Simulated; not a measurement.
Polarisabilities and homonuclear dispersion coefficients (atomic units). Method: non-relativistic Kohn-Sham, LDA (Slater exchange, VWN5 correlation), spin-polarised, spherical densities, point nucleus; open shells are filled with parallel spins first; computed with a radial shooting solver on a logarithmic mesh with Libxc functionals. Response by self-consistent Sternheimer equations with the Hartree and adiabatic LDA kernel. "Uncoupled" leaves out the induced potential. Quadrupole and octupole values are given only where no p, d or f shell is open. The Sternheimer factor gamma scales a distant field gradient at the nucleus by 1 - gamma.

species,configuration,alpha1 (bohr^3),"alpha1, uncoupled",alpha2 (bohr^5),alpha3 (bohr^7),C6,C8,Sternheimer gamma,recommended alpha1
Ar,[Ar],12.00,17.96,61.51,691.2,70.44,1904,-32.9,11.083 +/- 0.007
Ar+,[Ne] 3s2 3p5,7.095,11.11,-,-,32.07,-,-,-
Ar2+,[Ne] 3s2 3p4,4.838,7.844,-,-,16.96,-,-,-
Ar3+,[Ne] 3s2 3p3,3.589,5.946,-,-,9.717,-,-,-
Ar4+,[Ne] 3s2 3p2,2.834,4.775,-,-,5.961,-,-,-
Ar5+,[Ne] 3s2 3p1,2.327,3.942,-,-,3.775,-,-,-
Ar6+,[Ne] 3s2,1.996,3.317,1.757,2.506,2.487,14.83,-0.530,-

Recommended values: Schwerdtfeger and Nagle, table of static dipole polarisabilities (2023 update), measured or computed.

Cost: 7 timed runs behind this needed 0.29 to 3 s of wall time each (median 0.37 s), on one thread (processor not recorded).
